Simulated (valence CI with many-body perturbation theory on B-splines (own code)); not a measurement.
**A CI+MBPT run for Fl XCII**

Calculated by valence CI with perturbative core correlation (CI+MBPT): five valence electrons over a frozen Dirac-Fock core [Ar], a basis of 6 s, 6 p, 5 d, 5 f, 1 g functions for each j, with the one-electron correlation potential Σ1 (screened to all orders), the two-electron term Σ2, the three-electron term Σ3, Breit, model QED; selected single and double excitations, second order for the rest, scaled by the run's own slope (own B-spline code, finite nucleus).

Command, and the settings that its task file holds:

```sh
python run_cv.py task.json out
```

```
atom Fl  Z=114  mass_number=290  rms_radius_fm=6.1036
core [Ar]
valence 3d5
avg = 1
basis = S
breit = 1
cap = 10000
capref = 1200
cscale = 1
de = 0.0
dress = 0
eps = 2e-08
extrap = 1
h = 0.27
hh = 1
l2 = 3
lcore = 1
maxit = 60
n2 = 5
natural = 1
nlev = 21
nno = [3, 3, 3, 3, 1]
nroot = 26
nsp = [3, 3, 2, 2, 0]
pt2 = 1
qed = 1
rpa = 1
s1 = 1
s2 = 1
s3 = 1
screen = 1
tol = 2e-05
whole = 1
```

It took 7.2 s on 1 thread of Arm Neoverse V1, on a shared host.

Log. The first blocks belong to the next ion, which gives the ionisation energy. Fields: 2J, parity (1 odd), roots, reference size, generating configurations, candidates as configurations/state functions, variational space P, stored matrix elements, Davidson steps; e2 is the range of second-order energies in hartree. The first line gives the box (bohr), its intervals, the orbitals and the steps of their self-consistent field. Window is the range of levels sought, series limit the energy at which the first omitted orbital would enter, core excitation an estimate of the first excitation out of the core, left out the lowest levels not solved, and shifts from estimates the range by which levels moved from their first estimate, all in cm⁻¹.

```
rmax 1.2 intervals 53 orbitals 40 references ['3d5', '3d4 4s', '3d4 4p'] scf 3 t 0.8
2J=0 par=0 roots 2 ref 17 generators 2 cand 1145/2051 P 576/1000 nnz 0 it 0
2J=0 par=0 roots 2 ref 17 generators 3 cand 582/1068 P 1022/1873 nnz 0 it 4
   second order: generators 4 cand 136/195 e2 -0.00000 -0.00000
reference levels 556, estimated 10, window 3666262 1/cm; series limit 72448870, core excitation 4582827
2J=5 par=0 roots 2 ref 81 generators 3 cand 1372/16544 P 362/3584 nnz 3.6e+06 it 4
2J=5 par=0 roots 2 ref 81 generators 4 cand 1255/15528 P 873/9976 nnz 2.4e+07 it 5
   second order: generators 5 cand 1522/28152 e2 -0.00026 -0.00006
left out: unestimated 8462237, estimated 4287766, shifts from estimates 0 to 0
operators 1.1
```

The Davidson iterations converged. The settings are bad on purpose, so the numbers may not be properties of the ion.

No measured spectrum was set against this ion. As an estimate, large intervals hold to a few tenths of a per cent, small ones and those within an open d or f shell to about a per cent. The list stops below the first excitations out of the core. Only levels of the ground parity were solved; by the run's estimate the other parity begins above the list, which can be wrong where configurations are misplaced. The start configuration was taken from a lighter ion of the sequence.

```
Valence energy                            : -2733.907 hartree
Ionisation energy                         : 13953 eV
Reference configurations for the orbitals : 3d5, 3d4 4s, 3d4 4p
Radial orbitals                           : 40
Box radius                                : 1.246 bohr
Largest variational space                 : 9976
Lowest levels                             : (3d3/2^4 3d5/2) J=5/2 0.0000 eV
```

Levels are named by their leading jj configuration (3d3/2^4 stands for four electrons in 3d with j = 3/2), which in mixed levels can hold well under half, so a name can repeat and another be missing.
